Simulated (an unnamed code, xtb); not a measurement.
Ranking isomers of CClOSi

3 gas-phase structures of CClOSi, found in a search over its isomers (lower ones may exist). Each was relaxed with GFN2-xTB:

A. `O=[Si]=[C]Cl`, a doublet
B. a doublet given by its coordinates
C. a doublet given by its coordinates

C (Å):

```xyz
4

C     0.0743    0.2739   -0.6138
Cl    1.1790    1.1351    2.2288
O    -0.3551   -0.0467   -1.6597
Si   -0.4021    0.5379    1.1063
```

Close contacts (Å): C1–O3 1.18, C1–Si4 1.80, Cl2–Si4 2.03.

B (Å):

```xyz
4

C    -0.2607    0.3597   -0.8929
Cl    1.3387    1.0877   -0.8726
O    -0.5581   -0.0535    0.2963
Si   -0.7886   -0.5082    1.7974
```

Close contacts (Å): C1–Cl2 1.76, C1–O3 1.29, O3–Si4 1.59.

Problem. Which do you expect lowest at r2SCAN-D4/def2-SVP, and how would the others follow?

Solution. Calculated order at r2SCAN-D4/def2-SVP: C (0.000), B (2.867), A (3.140) eV.

Energies above the lowest of each column, in eV; the last columns are at B3LYP-D3(BJ)/def2-SVP geometries and were run for some of them only (a dash: not run or not comparable):

```tsv
structure	GFN2-xTB	HF/STO-3G	r2SCAN-D4/def2-SVP	B3LYP-D3(BJ)/def2-SVP	CCSD(T)/def2-SVP
C	0.007	0.000	0.000	0.000	0.000
B	0.886	2.174	2.867	2.941	3.092
A	0.000	4.283	3.140	–	–
```

Every level run on C puts it lowest or level with the lowest. Some further structures that were screened fall inside this span and aren't listed. Frequencies (B3LYP-D3(BJ)/def2-SVP) were run for B, C alone. Open shells are spin-unrestricted, some with notable spin contamination. Large T1 diagnostics make some coupled-cluster values less sure.

Programs: unnamed code, xtb 6.7.1.

Wall-clock times with 4 atoms in the input: unnamed code (14 runs), 1.9 to 94 s each. They ran on one thread of AMD EPYC (Zen 3). The hosts were shared, so the times are rough. The unnamed code was a development build.
